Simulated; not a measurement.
Reactions of `C[O][Mg][NH2]`.

Computed with an electronic-structure code on PBE0-D4/def2-TZVP structures; ΔE is electronic, products minus reactants. CCSD(T)/CBS is the MP2 limit (def2-TZVPP, def2-QZVPP) plus CCSD(T) − MP2 in def2-TZVPP, frozen cores. This one scheme is used for every species, atoms too. DFT in def2-TZVPP. No spin–orbit coupling; open shells (•) take unrestricted orbitals. Spin–orbit coupling would lower the free atoms: a little for C, O. Bonds to Br, Mg are less sure, by a few kJ/mol each and by 10 to 20 or more in all where they break to atoms, as the def2 sets lack core-valence functions. Scalar relativity is left out up to krypton. Each species was taken in one conformer, which may not be the lowest.

```json
{"reaction": "`C[O][Mg][NH2]` + H₂O → `C[O][Mg][OH]` + NH₃", "B97M-V (kcal/mol)": "-15.3", "CCSD(T)/CBS(def2) (kcal/mol)": "-14.6"}
{"reaction": "`C[O][Mg][NH2]` → C• + 5 H• + Mg (atom) + N• + O•", "B97M-V (kcal/mol)": "726.0", "CCSD(T)/CBS(def2) (kcal/mol)": "734.5"}
{"reaction": "`C[O][Mg][NH2]` → `[CH2]` (triplet) + `[NH2][Mg][OH]`", "B97M-V (kcal/mol)": "91.2", "CCSD(T)/CBS(def2) (kcal/mol)": "89.9"}
{"reaction": "`C[O][Mg][NH2]` + dimethylamine → `C[N](C)[Mg][NH2]` + CH₃OH", "B97M-V (kcal/mol)": "17.9", "CCSD(T)/CBS(def2) (kcal/mol)": "17.5"}
{"reaction": "`C[O][Mg][NH2]` + HBr → `[NH2][Mg][Br]` + CH₃OH", "B97M-V (kcal/mol)": "-22.7", "CCSD(T)/CBS(def2) (kcal/mol)": "-22.2"}
{"reaction": "`C[O][Mg][NH2]` + H₂ → `C[O][MgH]` + NH₃", "B97M-V (kcal/mol)": "1.0", "CCSD(T)/CBS(def2) (kcal/mol)": "8.3"}
{"reaction": "`C[O][Mg][NH2]` + H₂O → `[NH2][Mg][OH]` + CH₃OH", "B97M-V (kcal/mol)": "-0.2", "CCSD(T)/CBS(def2) (kcal/mol)": "0.4"}
{"reaction": "`C[O][Mg][NH2]` + H–F → `C[O][Mg][F]` + NH₃", "B97M-V (kcal/mol)": "-31.3", "CCSD(T)/CBS(def2) (kcal/mol)": "-28.9"}
```

Largest T1 diagnostic: 0.012, for `C[O][Mg][F]`.

Wall-clock times of runs on species here (2 to 13 atoms): PBE0-D4/def2-TZVPP single point (15 runs), 0.05 to 2.4 s each; PBE0-D4/def2-TZVP vibrational analysis (15 runs), 0.15 to 96 s each. They ran on 2 to 4 threads of various AMD EPYC, Arm Neoverse and Intel Xeon processors (where recorded). Some hosts were shared, so the times are rough. The program was a development build.
